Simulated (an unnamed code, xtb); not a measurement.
# Two structures of BFH5SSi

Structure a: a doublet given by its coordinates. Structure b: a doublet given by its coordinates. Both are isolated molecules in the gas phase, relaxed with PBE0-D3(BJ)/def2-SVP.

a (Å):

```xyz
9

B    -0.9063    0.0014    1.4223
F    -1.1560   -0.6957   -1.5710
S    -1.8645    1.5392    1.2033
Si   -1.4801   -1.2933   -0.0941
H    -3.0233    1.1513    1.7835
H     0.2713    0.1334    1.1624
H    -1.2771   -0.7799    2.2854
H    -2.9448   -1.5648   -0.0260
H    -0.6751   -2.5353    0.0831
```

Close contacts (Å): B1–S3 1.83, B1–Si4 2.07, F2–Si4 1.63, B1–H6 1.21, B1–H7 1.22, S3–H5 1.35, Si4–H8 1.49, Si4–H9 1.49.

b (Å):

```xyz
9

B     0.6747   -0.1575    1.7863
F    -1.5347    1.8901    1.8741
S     1.2242    3.1171    1.2505
Si    0.0153    1.7109    2.3155
H    -0.3251   -0.1876    2.5496
H     0.4469   -0.3621    0.6200
H     0.1619    2.0023    3.7610
H     1.7310   -0.3711    2.3271
H     0.7807    2.7134    0.0383
```

Close contacts (Å): B1–Si4 2.05, F2–Si4 1.62, S3–Si4 2.14, B1–H5 1.26, B1–H6 1.21, B1–H8 1.21, S3–H9 1.35, Si4–H5 1.94, Si4–H7 1.48.

Quicker runs give these differences E(b) − E(a): GFN2-xTB +0.368 eV; HF/STO-3G +0.992 eV (at GFN2-xTB geometries); r2SCAN-D4/def2-SVP +0.430 eV (at GFN2-xTB geometries).

**Question.** Estimate E(b) − E(a) at the level CCSD(T)/def2-SVP + ΔMP2/def2-TZVPP.

**Answer.** Calculated at CCSD(T)/def2-SVP + ΔMP2/def2-TZVPP: E(b) − E(a) = +0.121 eV, so structure a lies lower.

The same difference at several levels:

```json
{"level": "GFN2-xTB", "geometry": "GFN2-xTB", "E(b) − E(a) (eV)": "+0.368", "departure from the last row (eV)": "+0.248", "job, with rough time for the two": "optimisation"}
{"level": "HF/STO-3G", "geometry": "GFN2-xTB", "E(b) − E(a) (eV)": "+0.992", "departure from the last row (eV)": "+0.871", "job, with rough time for the two": "single point, 0.34 s"}
{"level": "r2SCAN-D4/def2-SVP", "geometry": "GFN2-xTB", "E(b) − E(a) (eV)": "+0.430", "departure from the last row (eV)": "+0.309", "job, with rough time for the two": "single point, 2.7 s"}
{"level": "PBE0-D3(BJ)/def2-SVP", "geometry": "PBE0-D3(BJ)/def2-SVP", "E(b) − E(a) (eV)": "+0.226", "departure from the last row (eV)": "+0.105", "job, with rough time for the two": "optimisation, 49 s"}
{"level": "HF/def2-SVP", "geometry": "PBE0-D3(BJ)/def2-SVP", "E(b) − E(a) (eV)": "+0.083", "departure from the last row (eV)": "−0.038", "job, with rough time for the two": "part of the CCSD(T) run"}
{"level": "MP2/def2-SVP", "geometry": "PBE0-D3(BJ)/def2-SVP", "E(b) − E(a) (eV)": "+0.260", "departure from the last row (eV)": "+0.139", "job, with rough time for the two": "part of the CCSD(T) run"}
{"level": "CCSD(T)/def2-SVP", "geometry": "PBE0-D3(BJ)/def2-SVP", "E(b) − E(a) (eV)": "+0.272", "departure from the last row (eV)": "+0.151", "job, with rough time for the two": "single point"}
{"level": "CCSD(T)/def2-SVP + ΔMP2/def2-TZVPP", "geometry": "PBE0-D3(BJ)/def2-SVP", "E(b) − E(a) (eV)": "+0.121", "departure from the last row (eV)": "", "job, with rough time for the two": "single point, 21 s"}
```

None of the levels shown reverses the order. The largest departure from CCSD(T)/def2-SVP + ΔMP2/def2-TZVPP is that of HF/STO-3G, 0.871 eV. The last row adds to CCSD(T) the change of the MP2 difference between the two basis sets, here −0.151 eV, a large step that makes the value less sure.

With harmonic frequencies from PBE0-D3(BJ)/def2-SVP (ideal gas, rigid rotor, one conformer each, 298.15 K, 1 atm): the zero-point term adds −0.018 eV; ΔH is +0.112 and ΔG +0.110 eV.

Open shells are spin-unrestricted. The correlated steps freeze 12 core orbitals. Run with the unnamed code, xtb 6.7.1; the last row on 2 threads of Intel(R) Xeon(R) 6975P-C (Granite Rapids) on a shared host.
